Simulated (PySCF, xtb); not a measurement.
C₂H₄FNOSi, SMILES O=C=N[SiH2]CF. The values are those of a single conformer.

Harmonic wavenumbers (cm⁻¹) from GFN2-xTB run with xtb 6.7.1 at its own minimum, in rising order: 30, 51, 100, 167, 272, 496, 501, 504, 580, 635, 668, 722, 743, 792, 1026, 1203, 1278, 1443, 1521, 2299, 2308, 2503, 2952, 2961.

### Question
What does B3LYP-D3(BJ)/def2-SVP in PySCF give at its own minimum? (The exact figures need the calculation; the answer reports its results.)

### Answer
36, 66, 114, 187, 293, 561, 583, 614, 616, 684, 735, 804, 918, 956, 1066, 1240, 1313, 1451, 1529, 2234, 2254, 2456, 3012, 3069. Paired by order, the mean absolute difference is 57 cm⁻¹ and the zero-point energies are 36.8 and 38.3 kcal/mol.
